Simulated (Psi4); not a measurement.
hydrogen fluoride, charge +1, doublet, geometry from GFN2-xTB (a state made from the parent by changing its charge; the spin is typed, not shown lowest).

Here is a job for Psi4.
```
memory 2 GB

molecule {
1 2
  F    -0.00000000   -0.00000000   -0.10443316
  H     0.00000000    0.00000000    0.93989843
}

set basis 6-31g**
set reference uhf

energy('ccsd(t)')
print_variables()
```

Question: What does this run give for the MP2 correlation energy, coupled-cluster correlation energy (without the perturbative part), number of basis functions, nuclear repulsion energy?

Answer: 
```yaml
MP2 correlation energy: -0.1322 Eh
coupled-cluster correlation energy (without the perturbative part): -0.1441 Eh
number_of_basis_functions: 20
nuclear_repulsion_energy: 4.5604 Eh
```

These values belong to the state on which the SCF converged, which isn't shown to be the lowest.
